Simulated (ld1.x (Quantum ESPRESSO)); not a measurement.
**Building the TM potential for Es (Z = 99) (PBEsol, scalar-relativistic).**

```json
{
  "Element": "Es",
  "Generator": "ld1.x (Quantum ESPRESSO) 7.5",
  "Type": "norm-conserving Troullier–Martins (Kleinman–Bylander form)",
  "Functional": "PBEsol",
  "Relativity": "scalar-relativistic",
  "Frozen core": "[Xe] 4f14 5d10",
  "Valence charge": "21",
  "Reference configuration": "5f11 6s2 6p6 6d0 7s1.75 7p0 (charge +0.25)",
  "Partial waves": "6s (bound): rc 1.65 bohr; 6p (bound): rc 2.60 bohr; 6d (bound, empty): rc 3.85 bohr; 5f (bound): rc 1.50 bohr",
  "Local potential": "all-electron potential smoothed inside 1.75 bohr (lloc = -1)",
  "Core correction": "none"
}
```

Occupied shells without a wave of their own: 7s. They enter only through the test configuration that unscreens the potential.

Poles of the logarithmic derivatives, all-electron (AE) and pseudo (PS). s: poles at 0.1, 3.4 (AE) and 0.1, 2.5, 4.2 (PS) Ry. p: poles at -1.9, 1.0, 4.7 (AE) and -1.9, 0.9, 3.5 (PS) Ry. d: poles at 0.1, 2.5 (AE) and 0.1, 2.6 (PS) Ry. f: poles at 1.8, 4.8 (AE) and 1.8, 4.9 (PS) Ry. Test radius 4.20 bohr.

* Cutoffs needed: 140 Ry and 230 Ry (the cutoffs (Ry, on a coarse ladder) from which the occupation-weighted sum of valence levels, in a spherical-Bessel basis at the reference potential, stays within 10 and 1 mRy of its value at 400 Ry)
* Ghost test: no extra level below or beside the all-electron valence levels (s, p, d, f tested) (spherical-Bessel basis up to 400 Ry, 20 bohr box)
* Largest excitation error: -501 meV (all-electron minus pseudo) for 5f11 6s2 6p6 6d0 7s0 7p0, out of 7 test configurations

The run behind this took 4.8 s of wall time on one thread (processor not recorded).
